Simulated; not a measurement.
Br IV, configuration [Ar] 3d10 4s2 4p2 (the NIST ground configuration).

Method: Dirac Kohn-Sham, XLYP, spin-unpolarised, spherical densities, finite nucleus; open shells fill j = l - 1/2 first; Fermi nuclear charge, rms radius 4.1629 fm; computed with a radial shooting solver on a logarithmic mesh with Libxc functionals.

Energy parts (hartree):
total: -2604.85506
kinetic: 2671.37159
electron-nucleus: -6246.47085
Hartree: 1062.13087
exchange-correlation: -91.88668

Orbitals (lengths in bohr, moments of r in powers of bohr):
[
 {"orbital": "1s1/2", "occ.": "2", "eigenvalue (hartree)": "-490.8689", "<r^2>": "0.002460", "<r^4>": "0.00001560", "small-component weight": "1.61e-02"},
 {"orbital": "2s1/2", "occ.": "2", "eigenvalue (hartree)": "-65.09609", "<r^2>": "0.04229", "<r^4>": "0.003098", "small-component weight": "3.18e-03"},
 {"orbital": "2p1/2", "occ.": "2", "eigenvalue (hartree)": "-58.77246", "<r^2>": "0.03250", "<r^4>": "0.002132", "small-component weight": "3.18e-03"},
 {"orbital": "2p3/2", "occ.": "4", "eigenvalue (hartree)": "-57.02467", "<r^2>": "0.03395", "<r^4>": "0.002305", "small-component weight": "3.10e-03"},
 {"orbital": "3s1/2", "occ.": "2", "eigenvalue (hartree)": "-10.13898", "<r^2>": "0.3495", "<r^4>": "0.1941", "small-component weight": "7.67e-04"},
 {"orbital": "3p1/2", "occ.": "2", "eigenvalue (hartree)": "-7.94007", "<r^2>": "0.3630", "<r^4>": "0.2233", "small-component weight": "7.16e-04"},
 {"orbital": "3p3/2", "occ.": "4", "eigenvalue (hartree)": "-7.68807", "<r^2>": "0.3766", "<r^4>": "0.2402", "small-component weight": "6.96e-04"},
 {"orbital": "3d3/2", "occ.": "4", "eigenvalue (hartree)": "-3.87121", "<r^2>": "0.4239", "<r^4>": "0.3863", "small-component weight": "5.76e-04"},
 {"orbital": "3d5/2", "occ.": "6", "eigenvalue (hartree)": "-3.83106", "<r^2>": "0.4297", "<r^4>": "0.3966", "small-component weight": "5.71e-04"},
 {"orbital": "4s1/2", "occ.": "2", "eigenvalue (hartree)": "-1.98534", "<r^2>": "2.712", "<r^4>": "11.18", "small-component weight": "1.36e-04"},
 {"orbital": "4p1/2", "occ.": "2", "eigenvalue (hartree)": "-1.47788", "<r^2>": "3.511", "<r^4>": "19.30", "small-component weight": "1.07e-04"},
 {"orbital": "4p3/2", "occ.": "0", "eigenvalue (hartree)": "-1.45091", "<r^2>": "3.619", "<r^4>": "20.48", "small-component weight": "1.05e-04"}
]

The highest occupied level is 4p1/2 at -40.215 eV. The density falls to 0.001 e/bohr^3 at r = 3.29 bohr. The electron density at the nucleus is 4.441e+04 e/bohr^3. For comparison, the ionisation energy in NIST's Atomic Spectra Database is 47.78 eV (measured). In exact Kohn-Sham theory the highest level is minus the ionisation energy, but local and semilocal functionals leave it too shallow, through self-interaction and a potential that decays too fast; potentials with the right tail come closer.

Beside tabulated values, note that spin-unpolarised runs miss the spin-polarisation part of the exchange energy of open shells.

Cost: the calculation behind this needed 0.13 s (wall time) on one thread (processor not recorded).
